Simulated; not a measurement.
Geometry optimisation, DFT PBE, scalar-relativistic, plane waves, PAW.

Input file:

```yaml
accuracy: low
crystal:
  lattice:
    - [5.727565, 0.0, 0.0]
    - [0.0, 5.727565, 0.0]
    - [0.0, 0.0, 18.075]
  atoms:
    - { symbol: Al, position: [0.25, 0.25, 0.055325] }
    - { symbol: Al, position: [0.75, 0.25, 0.055325] }
    - { symbol: Al, position: [0.25, 0.75, 0.055325] }
    - { symbol: Al, position: [0.75, 0.75, 0.055325] }
    - { symbol: Al, position: [0.0, 0.0, 0.1673582] }
    - { symbol: Al, position: [0.5, 0.0, 0.1673582] }
    - { symbol: Al, position: [0.0, 0.5, 0.1673582] }
    - { symbol: Al, position: [0.5, 0.5, 0.1673582] }
    - { symbol: Al, position: [0.25, 0.25, 0.2793914] }
    - { symbol: Al, position: [0.75, 0.25, 0.2793914] }
    - { symbol: Al, position: [0.25, 0.75, 0.2793914] }
    - { symbol: Al, position: [0.75, 0.75, 0.2793914] }
    - { symbol: Al, position: [0.0, 0.0, 0.3914246] }
    - { symbol: Al, position: [0.5, 0.0, 0.3914246] }
    - { symbol: Al, position: [0.0, 0.5, 0.3914246] }
    - { symbol: Al, position: [0.5, 0.5, 0.3914246] }
    - { symbol: Si, position: [0.6289577, 0.819977, 0.5020747] }
    - { symbol: H, position: [0.640735, 1.078108, 0.5143568] }
    - { symbol: H, position: [0.3995277, 0.7011106, 0.5143568] }
    - { symbol: H, position: [0.8466106, 0.6807124, 0.5143568] }
basis:
  ecutwfc: 420.0
kpoints:
  mp_grid: { grid: [2, 2, 1] }
hamiltonian:
  xc: pbe
  pseudopotentials: { kind: paw, paw: { folder: soft_1 } }
scf:
  occupations: { method: fermi_dirac, width: 0.05 }
  lower_state_search: "off"
relax:
  f_tol: 0.08
  max_steps: 25
  adjacent_minimum: "off"
  constraints: [{ sites: [0, 1, 2, 3] }]
output:
  write_density: true
  write_potential: true
  elf: true
  volumetric_format: npy
```

Run as:

```bash
$ dft run input.yaml --threads 1 --pin off --max-ram 3072MiB --backend cpu --events-out ev --progress --plain --runs-dir out
```

Problem. Where does it end, and by what steps?

Solution. The run converged. The force dipped under the threshold on the way, but the program's further checks kept it going. Limits of this set-up: coarse k mesh, thin slab, slab without dipole correction, odd electron count without spin, low accuracy level. After 11 steps the energy has fallen by 1.344 eV; H20 moved furthest, 1.45 Å.

```csv
step,energy less start (eV),largest force component (eV/Å),accepted
0,0.0000,1.323,yes
1,-0.7483,0.538,yes
2,-0.9757,0.427,yes
3,-1.1152,0.347,yes
4,-1.2132,0.226,yes
5,-1.2804,0.118,yes
6,-1.3135,0.066,yes
7,-1.3280,0.084,yes
8,-1.3333,0.082,yes
9,-1.3382,0.034,yes
10,-1.3421,0.076,yes
11,-1.3443,0.052,yes
```

```xyz
20
Lattice="5.7276 0.0000 0.0000 0.0000 5.7276 0.0000 0.0000 0.0000 18.0750" Properties=species:S:1:pos:R:3
Al 1.432 1.432 1.000
Al 4.296 1.432 1.000
Al 1.432 4.296 1.000
Al 4.296 4.296 1.000
Al -0.007 0.023 3.220
Al 2.856 0.014 3.224
Al -0.005 2.874 3.169
Al 2.854 2.882 3.182
Al 1.415 1.478 5.051
Al 4.295 1.477 5.050
Al 1.423 4.287 5.057
Al 4.286 4.288 5.056
Al -0.011 0.041 7.029
Al 2.856 0.016 7.133
Al 0.000 2.841 7.262
Al 2.852 2.883 7.101
Si 2.862 5.571 9.639
H 2.981 6.933 10.263
H 1.596 4.944 10.148
H 4.017 4.741 10.129
```

Whether the end is a true minimum wasn't checked by a vibrational analysis.

Time of the run: 96 s on 1 thread of Arm Neoverse V1, with other jobs on the host, peak memory 0.64 GiB.
